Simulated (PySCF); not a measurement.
# First-order multiplets

Structure with atom numbers: `[NH2:1][CH2:2][c:3]1[cH:4][cH:5][cH:6][cH:7][cH:8]1`. Hydrogens are named by the atom that carries them.

All values are calculated (PySCF 2.14.0 with density-fitted response routines): coordinates at the PBE0-D3(BJ)/def2-SVP level, J: B3LYP/pcJ-1 (spin–dipole term only in couplings to heteroatoms), shieldings: GIAO PBE0/pcSseg-1. In vacuum, rapidly exchanging positions averaged, single conformer, no relativistic terms.

Chemical shifts δ = σref − σ; TMS for 13C (σref 184.41), all at this level.

Spectrometer: 400 MHz for 1H. First-order analysis; couplings under 1 Hz (under 4 Hz in carbon signals) are ignored, and nearly equal couplings are merged; the smaller ones broaden or split the lines further.

Question: What pattern does C3 show in the proton-coupled 13C spectrum?

Answer: A triplet at δ 152.5: 7.4 Hz to H(C5)/H(C7) (2 × 1H, 3 bonds away). Lines in Hz from the centre (relative intensity): +7.4 (1), +0.0 (2), -7.4 (1). The outer lines are 14.8 Hz apart, the sum of the couplings kept, or 0.147 ppm at this field.

Question: What pattern does C2 show in the proton-coupled 13C spectrum?

Answer: A triplet of triplets at δ 52.3: 139.9 Hz to H(C2) (2 × 1H, 1 bond away), 4.8 Hz to H(C4)/H(C8) (2 × 1H, 3 bonds away). Lines in Hz from the centre (relative intensity): +144.7 (1), +139.9 (2), +135.1 (1), +4.8 (2), +0.0 (4), -4.8 (2), -135.1 (1), -139.9 (2), -144.7 (1). The outer lines are 289.4 Hz apart, the sum of the couplings kept, or 2.877 ppm at this field.

The OH or NH signal is concentration- and solvent-dependent in practice; the value given is the gas-phase one. Unscaled 3J(H,H) at this level run about 10 % above measured values.

Wall-clock times with 17 atoms in the input: PBE0/pcSseg-1 NMR shielding, 18 s; B3LYP/pcJ-1 indirect spin-spin coupling, 62 s. They ran on one thread (processor not recorded). This isn't a like-for-like benchmark.
